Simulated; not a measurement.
Single points on CoBr(CO)4 (CoC₄BrO₄).

```yaml
crystal:
  periodic: [false, false, false]
  atoms:
    - {symbol: Co, position_ang: [-0.000779, 0.000700, 0.092485]}
    - {symbol: Br, position_ang: [-0.003812, -0.002444, 2.493701]}
    - {symbol: C, position_ang: [-0.000112, 0.004911, -1.668016]}
    - {symbol: O, position_ang: [0.000255, 0.007754, -2.804685]}
    - {symbol: C, position_ang: [1.810717, -0.001207, 0.243889]}
    - {symbol: O, position_ang: [2.937124, -0.003717, 0.389119]}
    - {symbol: C, position_ang: [-0.907099, 1.568894, 0.244563]}
    - {symbol: O, position_ang: [-1.470591, 2.544308, 0.389367]}
    - {symbol: C, position_ang: [-0.902972, -1.570614, 0.238808]}
    - {symbol: O, position_ang: [-1.462732, -2.548576, 0.380759]}
basis:
  gaussian: {orbitals: def2-TZVP, initial_orbitals: start.molden}
hamiltonian: {xc: pbe}
correlation: {method: rpa}
scf: {omitted_lower_state_checks: [starts]}
```

The file start.molden holds the orbitals of an earlier run on this structure, at another level or in another basis.

```sh
$ dft run in.yaml --threads 4 --pin off --events-out ev --progress --plain --max-ram 4787MiB
```

It prints (some lines left out):

```
Functional definition: PBE
2381 factors; integrals over basis functions are off by at most 1.3e-3 eV
mean field evaluation 1: about -119988.2633 eV, gradient 1.7e1 eV
mean field evaluation 2: about -119988.7165 eV, gradient 6.1e-1 eV
mean field evaluation 4: about -119988.7182 eV, gradient 3.8e-3 eV
mean field -119988.71824226 eV, -4409.5040641286 hartree, gradient 3.0e-6 eV, S^2 0.000000; 0 other end points of the search recorded, 0 dependent functions left out
22 core orbitals not correlated: weight in the atoms' cores, before any rotation towards them, 1.000 or more for the frozen orbitals, at most 0.000 for the correlated occupied ones
reference -119854.80260065 eV, -4404.5827550709 hartree; 37, 37 occupied and 282, 282 virtual orbitals, 2381 factors
Total energy: -119954.86176417 eV, -4408.2598615077 hartree
Checks for a lower state left out: starts
```

Hardware: 4 threads of Arm Neoverse V2 on a shared host. Wall time 21 s, peak host memory 1.4 GiB.

First input, but with `hamiltonian: {xc: {name: revPBE}, dispersion: d4}`, `output: {orbitals: {seedname: orbitals}}` and without the key `correlation` (abridged; 5.5 s):

```
Functional definition: revPBE
mean field -120006.48582578 eV, -4410.1570107796 hartree, gradient 4.4e-5 eV, S^2 0.000000
Total energy: -120007.50147339 eV, -4410.1943351411 hartree
Checks for a lower state left out: starts
```

The first input with `gaussian: {orbitals: def2-SVP, initial_orbitals: start.molden}`, `hamiltonian: {xc: pbe0, dispersion: d4}`, `output: {orbitals: {seedname: orbitals}}` and without the key `correlation` (abridged; 4.4 s):

```
Functional definition: PBE0
mean field -119960.55480230 eV, -4408.4690768001 hartree, gradient 4.1e-5 eV, S^2 0.000000
Total energy: -119960.89646764 eV, -4408.4816327696 hartree
Checks for a lower state left out: starts
```

As the first input, with `hamiltonian: {xc: pbe, dispersion: d4}`, `output: {orbitals: {seedname: orbitals}}` and without the key `correlation` (abridged; 5.5 s):

```
Functional definition: PBE
mean field -119988.71826791 eV, -4409.5040650714 hartree, gradient 4.2e-5 eV, S^2 0.000000
Total energy: -119989.11223266 eV, -4409.5185430090 hartree
Checks for a lower state left out: starts
```

As the first input, with `hamiltonian: {xc: {name: wB97X-V}}`, `output: {orbitals: {seedname: orbitals}}` and without the key `correlation` (abridged; 27 s):

```
Functional definition: wB97X-V
mean field -120002.32968296 eV, -4410.0042753483 hartree, gradient 1.1e-5 eV, S^2 0.000000
Total energy: -120002.32968108 eV, -4410.0042752790 hartree
Checks for a lower state left out: starts
```

First input, but with `hamiltonian: {xc: r2scan, dispersion: d4}`, `output: {forces: true, orbitals: {seedname: orbitals}}` and without the key `correlation` (abridged; 13 s):

```
Functional definition: r2SCAN
mean field -120011.31913062 eV, -4410.3346314563 hartree, gradient 2.7e-5 eV, S^2 0.000000
Total energy: -120011.42066688 eV, -4410.3383628453 hartree
Atom 0 force    -0.000668     0.000664    -0.237373 eV/Å
Atom 1 force     0.000493    -0.000669     0.122085 eV/Å
Atom 2 force     0.000110    -0.001430     0.506121 eV/Å
Atom 3 force     0.000077     0.000722    -0.316873 eV/Å
Atom 4 force    -0.382525     0.000889    -0.033936 eV/Å
Atom 5 force     0.255595     0.000493     0.009668 eV/Å
Atom 6 force     0.193252    -0.334368    -0.035944 eV/Å
Atom 7 force    -0.128678     0.222279     0.010412 eV/Å
Atom 8 force     0.190836     0.333244    -0.032917 eV/Å
Atom 9 force    -0.128490    -0.221823     0.008755 eV/Å
Dipole moment:     0.000805     0.000569    -0.560579 e Å
Checks for a lower state left out: starts
```

The first input with `gaussian: {orbitals: 6-31G}`, `hamiltonian: {xc: hf}`, `output: {orbitals: {seedname: orbitals}}` and without the key `correlation` (abridged; 1.9 s):

```
Functional definition: HF
mean field evaluation 16: about -119834.3710 eV, gradient 5.6e-5 eV
mean field -119834.37102432 eV, -4403.8319084899 hartree, gradient 5.6e-5 eV, S^2 0.000000
Total energy: -119834.37102432 eV, -4403.8319084899 hartree
Checks for a lower state left out: starts
```

Geometry: PBE0-D4/def2-SVP.

The 6-31G sets use Cartesian d functions. Correlated methods freeze 22 core orbitals; core or outer-core shells of Co, Br are correlated, in sets that lack core-valence functions. At RPA@PBE/def2-TZVP the test of the restricted singlet for broken spin symmetry was undecided. The restricted singlet is unstable towards broken spin symmetry in Hartree–Fock (as tested in another run); at HF/6-31G this wasn't settled.
